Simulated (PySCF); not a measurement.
C4H9NSi, SMILES C#CCC[SiH2]N. Heavy atoms are numbered as in [CH:1]#[C:2][CH2:3][CH2:4][SiH2:5][NH2:6]. Hydrogens are named by the atom that carries them.

Geometry optimised at B3LYP-D3(BJ)/def2-SVP. The structure was generated by enumeration, and PubChem lists no compound with its InChIKey, so it may never have been made. The values are those of a single conformer.

Calculation: PBE0/def2-TZVP in PySCF.

Atomic charges (e), one atom of each kind:

```csv
atom,Mulliken,IAO,meta-Löwdin,Löwdin
C1 (CH),-0.13,-0.27,-0.24,-0.12
C2,-0.02,-0.02,-0.03,-0.12
C3 (CH2),-0.35,-0.27,-0.20,-0.27
C4 (CH2),-0.30,-0.57,-0.46,-0.38
Si5 (SiH2),0.35,0.91,0.74,0.19
N6 (NH2),-0.66,-0.86,-0.74,-0.28
H on C1,0.17,0.20,0.17,0.13
H on C3,0.14,0.16,0.13,0.16
H on C4,0.12,0.15,0.12,0.15
H on Si5,-0.04,-0.15,-0.12,-0.03
H on N6,0.24,0.27,0.24,0.16
```

Task: Give the Mayer and Wiberg (Löwdin basis) orders of the bonds. (The exact figures need the calculation; the answer reports its results.)

Result: 
```tsv
bond	Mayer	Wiberg
C1–C2	2.69	2.97
C2–C3	1.17	1.30
C3–C4	0.98	1.22
C4–Si5	0.95	1.12
Si5–N6	1.15	1.53
```
